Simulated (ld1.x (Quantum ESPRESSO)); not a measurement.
## Pseudopotential generation for holmium (Ho): PAW, PBE, scalar-relativistic.

ld1.x (Quantum ESPRESSO) 7.5 was run on this input:

```
&input
   title='Ho', zed=67., rel=1, dft='PBE', iswitch=3,
   config='[Xe] 4f11 5d0 6s2 6p0',
   nld=4, rlderiv=5.20, eminld=-2.0, emaxld=5.0, deld=0.02
 /
 &inputp
   pseudotype=3, lpaw=.true., tm=.true., lloc=-2, rcloc=3.80,
   nlcc=.true., new_core_ps=.true., rcore=1.20,
   which_augfun='BESSEL', rmatch_augfun=0.60,
   file_pseudopw='Ho.UPF', file_wfcaegen='ae.wfc', file_wfcncgen='nc.wfc', file_beta='beta', file_chi='chi', file_wfcusgen='us.wfc'
 /
8
6S  1  0   2.00   0.00  3.00  4.10  0.0
6S  1  0   0.00   0.55  3.00  4.10  0.0
6P  2  1   0.00   0.00  3.60  4.80  0.0
6P  2  1   0.00   4.65  3.60  4.80  0.0
5D  3  2   0.00   0.00  3.90  4.15  0.0
5D  3  2   0.00   0.45  3.90  4.15  0.0
4F  4  3  11.00   0.00  0.85  1.20  0.0
4F  4  3   0.00   0.75  0.85  1.20  0.0
 &test
   configts(1)='4f11 5d0 6s2 6p0'
 /
```

Command:

```bash
ld1.x < Ho.in > Ho.out
```

Resulting log (shortened: banner, matrices, multipoles, cross overlaps and the repeated all-electron block are left out):

```
[... start of the log left out ...]
      Wfc-us  4F rcutus= 1.186  Estimated cut-off energy=   126.11 Ry

     Required augmentation: BESSEL   radius:    0.600000
     Suggested rho cutoff for augmentation: 424.21 Ry

     Estimated PAW energy = -648.702892 Ryd

     ------------------- End of pseudopotential generation -------------------

     Computing logarithmic derivative in   5.21520

       Warning: n=1, l=0 expected 0 nodes, found 1
       Setting wfc to zero for this iteration
       (This warning will only be printed once per wavefunction)

       Zero norm: self consistency problem; state:  3 (l=  0, j=0.0)

       Warning: n=4, l=3 expected 0 nodes, found 1
       Setting wfc to zero for this iteration
       (This warning will only be printed once per wavefunction)

       Zero norm: self consistency problem; state:  1 (l=  3, j=0.0)
       Zero norm: self consistency problem; state:  3 (l=  0, j=0.0)
       Zero norm: self consistency problem; state:  1 (l=  3, j=0.0)
       Zero norm: self consistency problem; state:  3 (l=  0, j=0.0)
       Zero norm: self consistency problem; state:  1 (l=  3, j=0.0)
       Zero norm: self consistency problem; state:  3 (l=  0, j=0.0)

 %%%%%%%%%%%%%%%%%%%%%%%%%%%%%%%%%%%%%%%%%%%%%%%%%%%%%%%%%%%%%%%%%%%%%%%%%%%%%%
     Error in routine run_pseudo (1):
     Errors in PS-KS equation
 %%%%%%%%%%%%%%%%%%%%%%%%%%%%%%%%%%%%%%%%%%%%%%%%%%%%%%%%%%%%%%%%%%%%%%%%%%%%%%

     stopping ...
```

The run stopped because the pseudo-atom solver did not find the valence states with the expected number of nodes, which is the usual sign of a ghost state.

The run took about 0.55 s on one core of a shared server CPU.
